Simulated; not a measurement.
Reactions of CH5F2NOSi (`NC(F)(F)O[SiH3]`).

Isolated molecules relaxed with PBE0-D4/def2-TZVP; ΔE leaves out vibrations. CCSD(T)/CBS adds triple-zeta CCSD(T) − MP2 to the extrapolated MP2 energy (def2 sets, frozen cores). This one scheme is used for every species. Functionals use def2-TZVPP. For Br, Ga, Ge outer-core shells are correlated without core-valence functions, which leaves a few kJ/mol of doubt a bond. Scalar relativity is left out up to krypton. One conformer a species, not always the lowest.

```
                                                                              reaction  CCSD(T)/CBS(def2) (kJ/mol)
                         `NC(F)(F)O[SiH3]` + `COB(C)O` → `COB(C)O[SiH3]` + `NC(O)(F)F`                          -4
                   `NC(F)(F)O[SiH3]` + `BN[SiH2]F` → `BN([SiH3])[SiH2]F` + `NC(O)(F)F`                          45
      `NC(F)(F)O[SiH3]` + `[OH][GeH]([F])[F]` → `[F][GeH]([F])[O][SiH3]` + `NC(O)(F)F`                           ?
                                       `NC(F)(F)O[SiH3]` + NH₃ → `NC(N)(F)F` + silanol                           ?
                 `NC(F)(F)O[SiH3]` + `N[SiH](F)Br` → `F[SiH](Br)N[SiH3]` + `NC(O)(F)F`                          30
                           `NC(F)(F)O[SiH3]` + `N[SiH3]` → `NC(F)(F)N[SiH3]` + silanol                         -13
`NC(F)(F)O[SiH3]` + `[CH3][Ga]([CH3])[OH]` → `[CH3][Ga]([CH3])[O][SiH3]` + `NC(O)(F)F`                         -20
```

**Question.** Fill in the missing values. (An estimate is asked.)

**Answer.** Computed: `NC(F)(F)O[SiH3]` + `[OH][GeH]([F])[F]` → `[F][GeH]([F])[O][SiH3]` + `NC(O)(F)F`: -13.3 kJ/mol; `NC(F)(F)O[SiH3]` + NH₃ → `NC(N)(F)F` + silanol: -8.7 kJ/mol.

Largest T1 diagnostic: 0.013, for `[CH3][Ga]([CH3])[OH]`.

Wall-clock times of runs on species here (4 to 15 atoms): PBE0-D4/def2-TZVPP single point (17 runs), 0.46 to 17 s each on 2 to 4 threads, plus one NVIDIA H100 GPU for 2 of the runs; PBE0-D4/def2-TZVP vibrational analysis (11 runs), 7.5 s to 2.1 min each on 2 to 4 threads, plus one NVIDIA H100 GPU for one of the runs. They ran on various AMD EPYC, Arm Neoverse and Intel Xeon processors (where recorded). Some hosts and some GPUs were shared, so the times are rough. The program was a development build.
